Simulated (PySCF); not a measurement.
Isomers C$_{7}$H$_{9}$N:

A. `InChI=1S/C7H9N/c1-8-7-5-3-2-4-6-7/h2-6,8H,1H3`
B. SMILES C1=C[C@]2(NC)C=C[C@@H]21
C. `InChI=1S/C7H9N/c1-2-7-3-5-8-6-4-7/h3-6H,2H2,1H3`

Spectrum 1. ¹H NMR (500 MHz, computed): δ 7.45 (m, 2H), 6.89 (t, 1H), 6.64 (d, 2H), 3.10 (br s, 1H), 2.94 (s, 3H). ¹³C{¹H} NMR (computed): δ 153.7 (C), 135.0 (CH), 121.5 (CH), 115.1 (CH), 31.9 (CH3).

Spectrum 2. ¹H NMR (500 MHz, computed): δ 8.90 (d, J = 5.6 Hz, 2H), 7.23 (d, J = 5.6 Hz, 2H), 2.64 (q, J = 8.1 Hz, 2H), 1.23 (t, J = 8.1 Hz, 3H). ¹³C{¹H} NMR (computed): δ 159.8 (C), 156.1 (CH), 127.9 (CH), 34.8 (CH2), 22.1 (CH3).

Spectrum 3. ¹H NMR (500 MHz, computed): δ 7.08 (m, 2H), 6.96 (m, 2H), 3.99 (m, 1H), 2.53 (s, 3H), 0.79 (br s, 1H). ¹³C{¹H} NMR (computed): δ 157.0 (CH), 156.1 (CH), 80.6 (C), 55.5 (CH), 35.4 (CH3).

Gas phase, non-relativistic Hamiltonian, one averaged value for each set of equivalent atoms, one computed conformer. GFN2-xTB geometry; PBE0/pcSseg-1 with gauge-including orbitals; spin–spin couplings from B3LYP/pcJ-1 (spin–dipole term left out of most H,H and C,H couplings); PySCF 2.14.0 with density-fitted response routines.

References, each an isolated molecule treated in the same way: TMS for ¹H, ¹³C. Multiplet labels drop J under 1 Hz and among equivalent protons, and merge close values. Unscaled 3J(H,H) run several per cent high. Where no couplings were computed, multiplicities follow the n + 1 count of equivalent neighbours, and m marks all less simple cases (inequivalent or close neighbours, rings, F or P nearby). Shifts are as computed. Against solution values, carbons near 30 ppm lie about +3 ppm off and those near 130 ppm about +5 ppm. Of 1211 compounds with measured shifts, 218 miss one by over three times the rms of a fit or turn the order of signals round; such compounds aren't used in these exercises. OH and NH positions are gas-phase values without hydrogen bonding to other molecules.

**Question.** Which spectrum belongs to which compound?

**Answer.** 1–A, 2–C, 3–B.

- Spectrum 1 (A): 5 ¹³C signals; δC 153.7 is an aromatic carbon bearing nitrogen; δC 135.0 is an aromatic CH.
- Spectrum 2 (C): 5 ¹³C signals; δC 156.1 is an aromatic CH next to a ring nitrogen; δC 127.9 is an aromatic CH.
- Spectrum 3 (B): 5 ¹³C signals; δC 157.0 is an alkene CH; δC 156.1 is an alkene CH.

Wall times with 17 atoms in the input: PBE0/pcSseg-1 NMR shielding (3 runs), 18 to 51 s each; B3LYP/pcJ-1 indirect spin-spin coupling, 93 s. They ran on one thread (processor not recorded). This isn't a like-for-like benchmark.
